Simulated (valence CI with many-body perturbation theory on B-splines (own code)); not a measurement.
**Hyperfine factors and g values of Sg LXXXIV**

Computed by valence CI with perturbative core correlation (CI+MBPT): five valence electrons over a frozen Dirac-Fock core [Ar], a basis of 7 s, 7 p, 8 d, 6 f, 4 g, 1 h functions for each j, with the one-electron correlation potential Σ1 (screened to all orders), the two-electron term Σ2, the three-electron term Σ3, Breit, model QED; selected single and double excitations, second order for the rest (own B-spline code, finite nucleus).

The last digits are not significant, and no measured levels were compared; by estimate large intervals hold to a few tenths of a per cent, small ones and those within an open d or f shell to about a per cent. The list stops below the first excitations out of the core. Only levels of the ground parity were solved; by the run's estimate the other parity begins above the list, which can be wrong where configurations are misplaced.

A/g_I is the dipole constant over the nuclear g factor μ/I (μ in nuclear magnetons, uniformly magnetised nucleus), B/Q the quadrupole constant per barn. Both hold the static response of the core; the bare values leave it out. Large factors of s and p1/2 electrons are usually good to 5 to 10 %; those of open d and f shells near neutrality can be off by tens of per cent, and small factors of p3/2, d and f electrons come from cancelling terms and can be off by a factor of two or in sign, in half-filled shells by more. B is blank for J = 1/2, where it vanishes, and for nearly pure S terms. Energies count from the lowest level.

Levels are named by their leading jj configuration (3d3/2^4 stands for four electrons in 3d with j = 3/2), which in mixed levels can hold well under half, so a name can repeat and another be missing. Letters in brackets count levels of one name in rising energy.

```json
{"Level": "(3d3/2^4 3d5/2) J=5/2", "E (eV)": "0.00", "g": "1.194", "A/g_I (MHz)": "136000", "A/g_I bare": "139000", "B/Q (MHz/b)": "289000", "B/Q bare": "288000"}
{"Level": "(3d3/2^3 3d5/2^2) J=5/2 [a]", "E (eV)": "365.93", "g": "1.288", "A/g_I (MHz)": "73500", "A/g_I bare": "78200", "B/Q (MHz/b)": "84800", "B/Q bare": "83700"}
{"Level": "(3d3/2^3 3d5/2^2) J=11/2", "E (eV)": "380.03", "g": "1.069", "A/g_I (MHz)": "207000", "A/g_I bare": "210000", "B/Q (MHz/b)": "-57100", "B/Q bare": "-59100"}
{"Level": "(3d3/2^3 3d5/2^2) J=7/2 [a]", "E (eV)": "381.29", "g": "1.147", "A/g_I (MHz)": "154000", "A/g_I bare": "158000", "B/Q (MHz/b)": "301000", "B/Q bare": "301000"}
{"Level": "(3d3/2^3 3d5/2^2) J=3/2", "E (eV)": "386.72", "g": "1.076", "A/g_I (MHz)": "212000", "A/g_I bare": "215000", "B/Q (MHz/b)": "253000", "B/Q bare": "252000"}
{"Level": "(3d3/2^3 3d5/2^2) J=9/2", "E (eV)": "391.88", "g": "1.108", "A/g_I (MHz)": "182000", "A/g_I bare": "185000", "B/Q (MHz/b)": "321000", "B/Q bare": "320000"}
{"Level": "(3d3/2^3 3d5/2^2) J=5/2 [b]", "E (eV)": "400.07", "g": "1.103", "A/g_I (MHz)": "186000", "A/g_I bare": "189000", "B/Q (MHz/b)": "-36900", "B/Q bare": "-36600"}
{"Level": "(3d3/2^3 3d5/2^2) J=7/2 [b]", "E (eV)": "406.08", "g": "1.040", "A/g_I (MHz)": "227000", "A/g_I bare": "229000", "B/Q (MHz/b)": "-346000", "B/Q bare": "-346000"}
```

Cost: the calculation behind this took 75 s of wall time on one thread of Arm Neoverse V1. The host was shared with other jobs, which can slow a run.
